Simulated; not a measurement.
Reaction (ligand exchange at a Ge–S bond): `C[S][GeH]([CH3])[Cl]` + H₂S → `[CH3][GeH]([SH])[Cl]` + CH₃SH

Isolated molecules relaxed with PBE0-D4/def2-TZVP; ΔE leaves out vibrations. CBS: MP2 limit from def2 TZ/QZ plus the TZ coupled-cluster correction, frozen cores. This one scheme is used for every species. DFT in def2-TZVPP. B3LYP here is the variant with VWN-RPA as its local correlation; programs differ in this. For Ge outer-core shells are correlated without core-valence functions, which leaves a few kJ/mol of doubt a bond. Scalar relativity is left out up to krypton. Each species was taken in one conformer, which may not be the lowest.

```
             level  ΔE (kJ/mol)
            PBE-D4         -5.4
          B3LYP-D4         -4.9
            r2SCAN         -7.3
           r2SCANh         -7.4
     HF/def2-TZVPP        -11.0
SCS-MP2/def2-TZVPP         -4.6
     HF/def2-QZVPP        -11.3
      HF/CBS(def2)        -11.3
```

Question: What does CCSD(T)/CBS give? (Estimate.)

Answer: Computed: -3.7 kJ/mol. The listed levels differ from it by -1.7, -1.2, -3.6, -3.7, -7.3, -0.9, -7.6, -7.6 kJ/mol.

Largest T1 diagnostic among the species: 0.010.

The D4 term adds +4.9 kJ/mol with B3LYP and +2.9 kJ/mol with PBE0; it sums over pairs of atoms, weighted by their polarisabilities, and B3LYP, whose exchange is more repulsive, gets the larger term. Leaving LDA and LC-ωPBE aside and taking each functional with its dispersion term where it has one, the values, not all of them listed here, spread over 3.5 kJ/mol, from B2PLYP to revPBE-D4.

CCSD(T)/CBS has its own doubt, a few kJ/mol and more with outer-core shells, so smaller differences from it don't rank the levels.

Wall-clock times of runs on species here (3 to 12 atoms): revPBE-D4/def2-TZVPP single point (4 runs), 0.15 to 4.8 s each on 2 to 4 threads, plus one NVIDIA H100 GPU for one of the runs; PBE0-D4/def2-TZVP vibrational analysis (4 runs), 2.9 s to 3.1 min each on 2 to 4 threads, plus one NVIDIA H100 GPU for 2 of the runs. They ran on AMD EPYC 7R13 or Intel Xeon 6975P-C (where recorded). Some hosts and some GPUs were shared, and the program was a development build.
